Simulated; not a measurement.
Reactions of `[NH2][Ga]([NH2])[SH]`.

Computed with an electronic-structure code on PBE0-D4/def2-TZVP structures; ΔE is electronic, products minus reactants. CCSD(T)/CBS adds triple-zeta CCSD(T) − MP2 to the extrapolated MP2 energy (def2 sets, frozen cores). This one scheme is used for every species. For Ga, Ge outer-core shells are correlated without core-valence functions, which leaves a few kJ/mol of doubt a bond. Scalar relativity is left out up to krypton. One conformer a species, not always the lowest.

Q: Order these by ΔE at CCSD(T)/CBS, lowest first. (An estimate is asked.)
A. `[NH2][Ga]([NH2])[SH]` + `OB(O)F` → `[NH2][Ga]([F])[SH]` + `NB(O)O`
B. `[NH2][Ga]([NH2])[SH]` + `C[N](C)[Ge][F]` → `C[N](C)[Ga]([NH2])[SH]` + `[NH2][Ge][F]`
C. `[NH2][Ga]([NH2])[SH]` + `[CH3][Al]([OH])[SiH2]F` → `[NH2][Ga]([SH])[SiH2]F` + `[CH3][Al]([NH2])[OH]`
D. `[NH2][Ga]([NH2])[SH]` + `[F][Al]1[CH2][SiH2]1` → `[NH2][Ga]([NH2])[F]` + `[SH][Al]1[CH2][SiH2]1`

A: C (-18.9 kcal/mol), A (+0.1 kcal/mol), B (+3.3 kcal/mol), D (+14.5 kcal/mol).

Largest T1 diagnostic: 0.015, for `C[N](C)[Ge][F]`.

Wall-clock times of runs on species here: PBE0-D4/def2-TZVP vibrational analysis (11 runs), 36 s to 2.7 min each. They ran on 2 to 4 threads of various AMD EPYC, Arm Neoverse and Intel Xeon processors (where recorded). Some shared hosts; development build.
